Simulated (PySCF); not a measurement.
Trends in electronic spectra. Method used: TDDFT PBE0/def2-SVPD, vertical, gas phase, core orbitals frozen in the response in PySCF. Geometries: GFN2-xTB; one conformer of each isolated species. Triplets are in the Tamm–Dancoff approximation.

Question: Rank by computed HOMO–LUMO gap, lowest first.
A. `COC(=O)[SiH2]OC(C)=O`
B. `C[Si@H]1C[Si@H](CCl)C1`
C. `FCC1=C[C@@H](F)C=CO1`
D. `CC1=C(F)OC(F)=CC1`
E. `N#C[C@@H]1CCSCS1`

Answer: E (6.19 eV), D (6.66 eV), C (6.98 eV), A (7.15 eV), B (7.77 eV).

```tsv
SMILES	gap (eV)	LUMO (eV)	first f ≥ 0.01 (nm)	T1 (eV)	f (S1)	S1 (eV)	S1 mainly
N#C[C@@H]1CCSCS1	6.19	-0.51	214	4.38	0.006	4.90	H→L (82%)
CC1=C(F)OC(F)=CC1	6.66	0.07	226	4.10	0.026	5.48	H→L (99%)
FCC1=C[C@@H](F)C=CO1	6.98	-0.29	209	4.30	0.041	5.93	H→L (98%)
COC(=O)[SiH2]OC(C)=O	7.15	-0.84	–	4.39	0.004	5.11	H→L (90%)
C[Si@H]1C[Si@H](CCl)C1	7.77	0.17	181	5.96	0.001	6.55	H→L+1 (89%)
```

H and L stand for HOMO and LUMO; a dash means that no computed state gives the value.

- `N#C[C@@H]1CCSCS1`: Löwdin shares by element: HOMO sulfur 79%, carbon 11% or more; LUMO sulfur 41% or more, carbon 24% or more, nitrogen 14% (atoms not listed hold the other 21%).
- `CC1=C(F)OC(F)=CC1`: Löwdin shares by element: HOMO carbon 46% or more, oxygen 18% (atoms not listed hold the other 36%); LUMO carbon 68% or more (atoms not listed hold the other 32%).
- `FCC1=C[C@@H](F)C=CO1`: Löwdin shares by element: HOMO carbon 50% or more, oxygen 20% (atoms not listed hold the other 30%); LUMO carbon 70% or more (atoms not listed hold the other 30%).
- `COC(=O)[SiH2]OC(C)=O`: Löwdin shares by element: HOMO oxygen 63% or more, carbon 14% or more, silicon 9%; LUMO oxygen 37% or more, carbon 31% or more, silicon 14% (atoms not listed hold the other 18%).
- `C[Si@H]1C[Si@H](CCl)C1`: Löwdin shares by element: HOMO carbon 42% or more, chlorine 13% (atoms not listed hold the other 45%); LUMO chlorine 32%, silicon 15% or more, carbon 14% or more, hydrogen 7% or more (atoms not listed hold the other 32%).

Cost: 5 timed runs behind this (TDDFT PBE0/def2-SVPD; inputs of 15 to 18 atoms) needed 36 s to 3.1 min of wall time each (median 44 s), on one thread of various Arm Neoverse and Intel Xeon processors (where recorded). Some hosts were shared, so the times are rough.
